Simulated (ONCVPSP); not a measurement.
## Pseudopotential generation for vanadium (V): ONCV, LDA (Perdew-Wang 92), scalar-relativistic.

V, optimised norm-conserving Vanderbilt (ONCV), made with ONCVPSP 4.0.1 (LDA (Perdew-Wang 92), scalar-relativistic). Core [Ar], reference 3d3 4s1.75 4p0.25. Waves: 4s: rc 2.60 bohr, ncon 4, nbas 7, qcut 3 1/bohr, 3 projectors, debl 3.6 Ha; 4p: rc 1.20 bohr, ncon 5, nbas 10, qcut 7.3 1/bohr, 2 projectors, debl 3.8 Ha; 3d: rc 2.35 bohr, ncon 5, nbas 10, qcut 5.9 1/bohr, 2 projectors, debl 0.9 Ha. Local part: polynomial inside 0.85 bohr (lpopt 5, dvloc0 0 Ha). Core correction: Teter function fitted to the true core (icmod 2), fcfact 0.35.

All-electron outer shells of the reference configuration (LDA (PZ), scalar-relativistic, ld1.x):

```csv
shell,level (eV),outermost node (bohr),outermost maximum (bohr)
3s,-70.20,0.38,0.82
3p,-44.32,0.35,0.84
3d,-5.73,–,0.88
4s,-5.08,1.17,2.72
4p,-1.72,1.30,3.59
```

Q: Does this generation succeed?

A: No. ONCVPSP 4.0.1 stopped with "oncvpsp: lschvkbb ERROR 2 1 100": the bound-state solver with the separable projectors failed. The 4p radius of 1.20 bohr lies inside the outermost node of the all-electron wave at 1.30 bohr.

Time and hardware: the ONCVPSP run behind this lasted 2.2 s of wall time on one thread (processor not recorded).
